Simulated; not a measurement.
Reactions of CH$_{5}$BS, SMILES `BCS`.

Computed with an electronic-structure code on PBE0-D4/def2-TZVP structures; ΔE is electronic, products minus reactants. CCSD(T)/CBS adds triple-zeta CCSD(T) − MP2 to the extrapolated MP2 energy (def2 sets, frozen cores). This one scheme is used for every species. DFT in def2-TZVPP. For Ge outer-core shells are correlated without core-valence functions, which leaves a few kJ/mol of doubt a bond. Scalar relativity is left out up to krypton. Each species was taken in one conformer, which may not be the lowest. Close contacts that the SMILES don't draw, and that count in the energies: S···Al 2.54 Å in `[AlH2][O]CS`.

```json
{"reaction": "`BCS` + `CCC` → `CCCCS` + BH₃", "CCSD(T)/CBS(def2) (kJ/mol)": "39"}
{"reaction": "`BCS` + `CS[SiH2]O` → `BO[SiH2]SC` + CH₃SH", "CCSD(T)/CBS(def2) (kJ/mol)": "?"}
{"reaction": "`BCS` + `CN[SiH3]` → `BN(C)[SiH3]` + CH₃SH", "CCSD(T)/CBS(def2) (kJ/mol)": "-149"}
{"reaction": "`BCS` + `N[SiH3]` → `BCN[SiH3]` + H₂S", "CCSD(T)/CBS(def2) (kJ/mol)": "?"}
{"reaction": "`BCS` + `[OH][AlH2]` → `[AlH2][O]CS` + BH₃", "CCSD(T)/CBS(def2) (kJ/mol)": "73"}
{"reaction": "`BCS` + `OC[SiH](F)F` → `BOC[SiH](F)F` + CH₃SH", "CCSD(T)/CBS(def2) (kJ/mol)": "-151"}
{"reaction": "`BCS` + `B1N[SiH2]1` → `BN1B[SiH2]1` + CH₃SH", "CCSD(T)/CBS(def2) (kJ/mol)": "?"}
{"reaction": "`BCS` + `C=CCN` → `BNCC=C` + CH₃SH", "CCSD(T)/CBS(def2) (kJ/mol)": "-164"}
{"reaction": "`BCS` + `S[CH2][GeH3]` → `BS[CH2][GeH3]` + CH₃SH", "CCSD(T)/CBS(def2) (kJ/mol)": "-109"}
```

(1) Fill in the missing values. (An estimate is asked.)

Largest T1 diagnostic: 0.014, for `B1N[SiH2]1`.

Results:

(1) The calculation gave: `BCS` + `CS[SiH2]O` → `BO[SiH2]SC` + CH₃SH: -134.4 kJ/mol; `BCS` + `N[SiH3]` → `BCN[SiH3]` + H₂S: +25.2 kJ/mol; `BCS` + `B1N[SiH2]1` → `BN1B[SiH2]1` + CH₃SH: -88.9 kJ/mol.

Wall times of runs on species here (3 to 15 atoms): PBE0-D4/def2-TZVPP single point (22 runs), 0.25 to 6 s each; PBE0-D4/def2-TZVP relaxation (22 runs), 0.6 to 80 s each; CCSD(T)/def2-TZVPP single point (22 runs), 0.3 s to 18 min each; PBE0-D4/def2-TZVP vibrational analysis (18 runs), 2.9 s to 4.7 min each. They ran on 2 to 4 threads of various AMD EPYC, Arm Neoverse and Intel Xeon processors (where recorded). Some hosts were shared, so the times are rough. The program was a development build.
